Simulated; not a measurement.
A set of 12 reactions (group exchange), with CCSD(T)/CBS values in kJ/mol:

| reaction | ΔE |
| --- | --- |
| `N[Si]([SiH3])(Cl)O[SiH3]` + `C=C` → `C=C[Si](N)(Cl)O[SiH3]` + SiH₄ | -19.2 |
| `FB(Cl)O[SiH3]` + `CCl` → `FB(Cl)CCl` + `O[SiH3]` | 133.2 |
| `F[CH2][GaH][SnH3]` + CH₄ → `[CH3][GaH][CH2]F` + `[SnH4]` | 73.8 |
| `C[SiH]([SiH3])[NH][AlH2]` + `[SiH3][N]1[CH2][AlH]1` → `[SiH3][SiH2][N]1[CH2][AlH]1` + `C[SiH2][NH][AlH2]` | -2.6 |
| `BN(C)[SiH2]Cl` + SiH₄ → `BN(C)[SiH2][SiH3]` + HCl | 107.8 |
| `[SiH3][O][GeH]` + `C=N[SiH2]Cl` → `C=N[SiH]([SiH3])Cl` + `[OH][GeH]` | 92.2 |
| `CC[SiH](O)F` + `Cl[SiH2]CI` → `O[SiH](F)[SiH2]Cl` + `CCCI` | 49.3 |
| `O=C=NB(Cl)Cl` + `C=C` → `C=CB(Cl)Cl` + `N=C=O` | 66.3 |
| `O[C](F)(F)[GeH3]` + `[AlH2][NH][SiH3]` → `[AlH2][NH][SiH2][GeH3]` + `OC(F)F` | -66.8 |
| `C=C(F)C[SiH3]` + `CSCO` → `CSC(O)[SiH3]` + `C=C(C)F` | 19.8 |
| `OB(F)CF` + GeH₄ → `O[B](F)[GeH3]` + `CF` | 15.3 |
| `CO[SiH](I)OC` + `C=CC` → `C=CC[SiH](OC)OC` + HI | 100.3 |

Computed with an electronic-structure code on PBE0-D4/def2-TZVP structures; ΔE is electronic, products minus reactants. CCSD(T)/CBS adds triple-zeta CCSD(T) − MP2 to the extrapolated MP2 energy (def2 sets, frozen cores). This one scheme is used for every species. Functionals use def2-TZVPP. B3LYP here is the variant with VWN-RPA as its local correlation; programs differ in this. def2 core potentials past Kr. For Ga, Ge, I, Sn outer-core shells are correlated without core-valence functions, which leaves a few kJ/mol of doubt a bond. Scalar relativity is left out up to krypton. One conformer a species, not always the lowest.

(1) Give the mean, mean absolute and largest difference (level minus CCSD(T)/CBS, kJ/mol) for: PBE-D4, r2SCAN-D4, PBE0-D4, B3LYP-D4, PBE, PBE0, B3LYP, HF/def2-TZVPP, MP2/def2-TZVPP, CCSD(T)/def2-TZVPP, HF/def2-QZVPP, SCS-MP2/def2-QZVPP, HF/CBS(def2), MP2/CBS(def2). (Estimate.)

The largest T1 diagnostic in the set is 0.018, for `N=C=O` (customary mark 0.02).

CCSD(T)/CBS is a level of theory with its own doubt, and the functionals carry their triple-zeta basis error, so these figures describe this set and don't rank the functionals.

Answers

(1) The program gave:
| level | mean | mean absolute | largest |
| --- | --- | --- | --- |
| PBE-D4 | -5.0 | 7.8 | -28.6 |
| r2SCAN-D4 | -0.4 | 2.6 | -9.2 |
| PBE0-D4 | -3.0 | 5.4 | -18.6 |
| B3LYP-D4 | 0.6 | 2.6 | 5.4 |
| PBE | -4.1 | 7.1 | -26.4 |
| PBE0 | -2.2 | 4.9 | -16.3 |
| B3LYP | 1.9 | 3.2 | 7.6 |
| HF/def2-TZVPP | 8.1 | 10.7 | 31.5 |
| MP2/def2-TZVPP | 1.3 | 3.5 | -8.6 |
| CCSD(T)/def2-TZVPP | -1.2 | 2.4 | -9.7 |
| HF/def2-QZVPP | 8.6 | 11.2 | 33.7 |
| SCS-MP2/def2-QZVPP | 2.9 | 4.5 | 13.2 |
| HF/CBS(def2) | 8.7 | 11.2 | 34.0 |
| MP2/CBS(def2) | 2.5 | 3.7 | 10.5 |

Wall times of runs on species here (2 to 20 atoms): PBE-D4/def2-TZVPP single point (46 runs), 0.25 to 7.5 s each on 2 to 4 threads, plus one NVIDIA H100 GPU for 5 of the runs; r2SCAN-D4/def2-TZVPP single point (46 runs), 0.6 to 13 s each on 2 to 4 threads, plus one NVIDIA H100 GPU for 5 of the runs; MP2/def2-QZVPP single point (34 runs), 3.6 to 46 s each on 2 to 4 threads, plus one NVIDIA H100 GPU for 5 of the runs; PBE0-D4/def2-TZVP vibrational analysis (32 runs), 1.5 s to 5.2 min each on 2 to 4 threads. They ran on various AMD EPYC, Arm Neoverse and Intel Xeon processors (where recorded). Some hosts and some GPUs were shared with other jobs. The program was a development build.
